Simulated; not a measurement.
Compare A (`C[SiH](O)C=O`) with its isomer B (`C=C[SiH](O)O`).

Isolated molecules relaxed with PBE0-D4/def2-TZVP; ΔE leaves out vibrations. CCSD(T)/CBS adds triple-zeta CCSD(T) − MP2 to the extrapolated MP2 energy (def2 sets, frozen cores). DFT in def2-TZVPP. B3LYP here is the variant with VWN-RPA as its local correlation; programs differ in this. One conformer a species, not always the lowest.

A:

```xyz
11

C     1.463   -0.563    0.357
Si   -0.382   -0.375    0.256
O    -1.026   -1.217   -0.994
C    -0.890    1.441   -0.129
O    -1.553    1.648   -1.121
H     1.946   -0.223   -0.561
H     1.727   -1.612    0.513
H     1.865    0.011    1.197
H    -1.005   -0.760    1.554
H    -1.542   -0.656   -1.586
H    -0.604    2.306    0.515
```

B:

Z-matrix (Å, degrees):
```
Si
C 1 1.850
O 1 1.645 2 111.7
O 1 1.645 2 105.0 3 122.8
H 1 1.482 2 113.5 3 -116.0
C 2 1.331 1 123.3 3 -125.4
H 2 1.089 1 118.4 3 54.2
H 3 0.959 1 116.8 2 49.8
H 4 0.958 1 117.3 2 173.4
H 6 1.087 2 122.2 1 179.5
H 6 1.086 2 121.3 1 -0.5
```

Task: Which isomer does CCSD(T)/CBS put lower? Give the gap. (An estimate is asked.)

Result: the program gave: B, by 33.3 kcal/mol.

Task: Give E(B) − E(A) in kcal/mol with BLYP-D4, PBE-D4, PBE0-D4, CCSD(T)/def2-TZVPP, B3LYP-D4, HF/def2-TZVPP, B3LYP. (Best estimate.)

Result: The calculation gave: BLYP-D4 -28.2, PBE-D4 -26.7, PBE0-D4 -29.3, CCSD(T)/def2-TZVPP -32.1, B3LYP-D4 -30.4, HF/def2-TZVPP -33.5, B3LYP -30.1. None reverses the order clearly.

Task: Does the order hold for the free energy at 298.15 K (harmonic terms from PBE0-D4)? (Best estimate.)

Result: The calculation gave: Yes: G(B) − G(A) = -31.8 kcal/mol, for one conformer each.

Largest T1 diagnostic: 0.014.

From BLYP to BHLYP (50 % exact exchange), in def2-TZVPP and without D4, E(B) − E(A) moves by −5.0 kcal/mol. At CCSD(T), def2-SVP lies +8.1 kcal/mol from the extrapolated value and def2-TZVPP +1.2 kcal/mol.

Wall times of runs on species here (11 atoms): BLYP-D4/def2-TZVPP single point (2 runs), 1.8 to 1.9 s each; PBE-D4/def2-TZVPP single point (2 runs), 2.1 to 2.2 s each; B3LYP-D4/def2-TZVPP single point (2 runs), 3.7 to 3.9 s each; CCSD(T)/def2-SVP single point (2 runs), 4 to 4.4 s each; PBE0-D4/def2-TZVP vibrational analysis (2 runs), 1.8 to 2.1 min each; CCSD(T)/def2-TZVPP single point (2 runs), 2 to 2.3 min each. They ran on 4 threads of Arm Neoverse V2. The hosts were shared with other jobs. The program was a development build.
